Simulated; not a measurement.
Computed order of ionisation of radon. At each step one electron was removed from each of the four highest sub-shells of the ion before, moves of one valence electron (up to charge 6) and the configuration listed by NIST were tried, and the lowest configuration was kept. Level of theory: scalar-relativistic Kohn-Sham, r2SCAN, spin-polarised, spherical densities, finite nucleus; meta-GGA in the generalised Kohn-Sham scheme; Fermi nuclear charge, rms radius of each element as measured or else 0.836 A^(1/3) + 0.57 fm (a radial shooting solver on a logarithmic mesh with Libxc functionals). Open shells are filled with parallel spins first.

species  lowest configuration found  NIST configuration  margin to the next tried (eV)  IE (eV)  NIST IE (eV)       kind
Rn                             [Rn]                same                              -   11.867        10.749       exp.
Rn+                        [Hg] 6p5                same                         15.108   19.875          19.0     theory
Rn2+                       [Hg] 6p4                same                         15.900   28.131            29  semi-emp.
Rn3+                       [Hg] 6p3                same                         16.880   41.034            37     theory
Rn4+                       [Hg] 6p2                same                         13.461   50.888            53     theory
Rn5+                       [Hg] 6p1                same                         15.243   60.686            64     theory
Rn6+                           [Hg]                same                         17.571   90.772            88     theory
Rn7+             [Xe] 4f14 5d10 6s1                same                         35.102   104.75           102     theory
Rn8+                 [Xe] 4f14 5d10                same                         36.330   157.33           154     theory
Rn9+                  [Xe] 4f14 5d9                same                         86.293   177.57           174     theory
Rn10+                 [Xe] 4f14 5d8                same                         87.618   198.26           195     theory
Rn11+                 [Xe] 4f14 5d7                same                         88.977   219.31           218     theory
Rn12+                 [Xe] 4f14 5d6                same                         90.398   240.51           240     theory
Rn13+                 [Xe] 4f14 5d5                same                         91.992   270.80           264     theory

Reference values: NIST Atomic Spectra Database (exp. = measured, semi-emp. = semi-empirical, theory = theoretical value adopted there). Open shells are spherical and high-spin; term and fine-structure splittings are not resolved. Spin-orbit splitting is averaged out at the scalar-relativistic level.

Beside tabulated values, note that scalar-relativistic runs lack spin-orbit coupling.

Time and hardware: 15 timed runs behind this took 0.3 to 5.5 s of wall time each (median 0.34 s), on one thread (processor not recorded).
